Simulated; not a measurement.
Computed with an electronic-structure code on PBE0-D4/def2-TZVP structures; ΔE is electronic, products minus reactants. CCSD(T)/CBS adds triple-zeta CCSD(T) − MP2 to the extrapolated MP2 energy (def2 sets, frozen cores). This one scheme is used for every species. DFT in def2-TZVPP. B3LYP here is the variant with VWN-RPA as its local correlation; programs differ in this. One conformer a species, not always the lowest.

Reaction (ligand exchange at a B–C bond): `CC(=N)BO` + `C=CS` → `C=CSBO` + `CC=N`

```csv
level,ΔE (kJ/mol),difference from CCSD(T)/CBS
PBE-D4,-68.2,-5.2
B3LYP-D4,-65.0,-2.0
ωB97X-V,-62.6,0.4
ωB97M-V,-62.0,1.0
PBE0,-66.6,-3.6
B3LYP,-63.1,-0.1
HF/def2-TZVPP,-59.8,3.2
MP2/def2-TZVPP,-66.5,-3.5
SCS-MP2/def2-TZVPP,-62.8,0.2
CCSD(T)/def2-TZVPP,-62.5,0.5
HF/def2-QZVPP,-59.3,3.7
MP2/def2-QZVPP,-66.7,-3.7
SCS-MP2/def2-QZVPP,-63.0,0.0
HF/CBS(def2),-59.2,3.8
MP2/CBS(def2),-67.1,-4.1
CCSD/CBS(def2),-61.3,1.7
CCSD(T)/CBS,-63.0,0
```

Largest T1 diagnostic among the species: 0.014.

CCSD(T)/CBS has its own doubt, a few kJ/mol and more with outer-core shells, so smaller differences from it don't rank the levels.

Wall-clock times of runs on species here (7 to 11 atoms): PBE-D4/def2-TZVPP single point (4 runs), 0.7 to 2.4 s each on 2 to 4 threads; CCSD(T)/def2-QZVPP single point, 5.6 min on 4 threads. They ran on Arm Neoverse V1 or Intel Xeon Platinum 8488C (where recorded). Some hosts were shared, so the times are rough. The program was a development build.
